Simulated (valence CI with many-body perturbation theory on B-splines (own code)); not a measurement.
The numbers below are computed, except where a source is named.
## Sensitivity of CI+MBPT for Cf⁷⁷⁺

Method: relativistic CI+MBPT: three valence electrons over a frozen Dirac-Fock core [Ar], a basis of 6 s, 6 p, 5 d, 5 f, 1 g functions for each j, with the one-electron correlation potential Σ1, the two-electron term Σ2, the three-electron term Σ3, Breit, model QED; selected CI, second order for the rest, scaled by the run's own slope (own B-spline code, finite nucleus).

The last digits are not significant, and no measured levels were compared; by estimate large intervals hold to a few tenths of a per cent, small ones and those within an open d or f shell to about a per cent. Only levels of the ground parity were solved; by the run's estimate the other parity begins above the list, which can be wrong where configurations are misplaced.

The reference run has the lowest level (3d3/2^3) J=3/2 and an ionisation energy of 10332.7 eV. Its largest variational space holds 2001 state functions.

Levels are named by their leading jj configuration (3d3/2^4 stands for four electrons in 3d with j = 3/2), which in mixed levels can hold well under half, so a name can repeat and another be missing. Letters in brackets count levels of one name in rising energy.

Changed runs:
A. natural orbitals for correlation on → off; three-electron term on → off
B. scale of Σ1 1 → 0
C. correlating orbitals by l 3 3 3 3 1 → 1 5 5 1 0; core polarisation of operators on → off
D. correlating orbitals by l 3 3 3 3 1 → 2 2 1 1 0; natural orbitals for correlation on → off (bad on purpose)

Excitation energies of the reference run in cm⁻¹, and shifts in cm⁻¹:

| Level | Reference | A | B | C | D |
| --- | --- | --- | --- | --- | --- |
| (3d3/2^2 3d5/2) J=5/2 [a] | 2126280 | -1272 | -5138 | -244 | -1419 |
| (3d3/2^2 3d5/2) J=3/2 | 2194820 | -1795 | -5150 | -19 | -872 |
| (3d3/2^2 3d5/2) J=9/2 | 2220720 | -821 | -5141 | +190 | -1100 |
| (3d3/2^2 3d5/2) J=7/2 | 2238360 | -802 | -5164 | +120 | -912 |
| (3d3/2^2 3d5/2) J=1/2 | 2256780 | -1725 | -5165 | +171 | -392 |
| (3d3/2^2 3d5/2) J=5/2 [b] | 2550350 | +941 | -5262 | +549 | +1563 |
| Ionisation energy (eV) | 10332.7 | -0.46 | -2.9 | -0.051 | -0.47 |

Cost: 5 timed runs behind this took 10 to 14 s of wall time each (median 13 s), on one thread of Intel Xeon Platinum 8488C (Sapphire Rapids). The hosts were shared with other jobs.
